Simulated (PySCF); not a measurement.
# How methods differ on the ionisation energy of Md⁺

Md⁺ [Rn] 5f13 7s1 [5f5/2^6 5f7/2^7 7s1/2^1, M_J = 4] → Md²⁺ [Rn] 5f13 [5f5/2^6 5f7/2^7, M_J = 7/2], as a difference of total energies. Calculation: PySCF 2.14, in dyall-v2z (26s23p17d12f2g, 282 functions); the two-component X2C-1e Hamiltonian. Correlated levels: [Kr] 4d10 4f14 frozen; the 180 highest virtual spinors dropped. "Screened" scales the spin-orbit matrix elements by Boettger's factors to mimic the two-electron term; Breit and QED terms are absent.

```csv
method,ionisation energy (eV)
GHF (spin-free),11.690
GMP2 (spin-free),12.886
GHF (screened spin-orbit),11.740
GMP2 (screened spin-orbit),12.917
```

**Question.** How much does correlation contribute at GMP2 (screened spin-orbit)?

**Answer.** 12.917 − (11.740) = 1.177 eV, measured against GHF (screened spin-orbit).

The spin-free rows relax to the high-spin LS determinant and lack the spin-orbit shift.

The labels give the starting determinants; with spin-orbit coupling the two ends relaxed to ⟨J²⟩ = 20.02, ⟨L²⟩ = 12.69, ⟨S²⟩ = 2.71 and ⟨J²⟩ = 15.76, ⟨L²⟩ = 12.70, ⟨S²⟩ = 1.44.

For comparison: 12.4 ± 0.4 eV (semi-empirical (NIST evaluation); NIST Atomic Spectra Database, ionization energies).
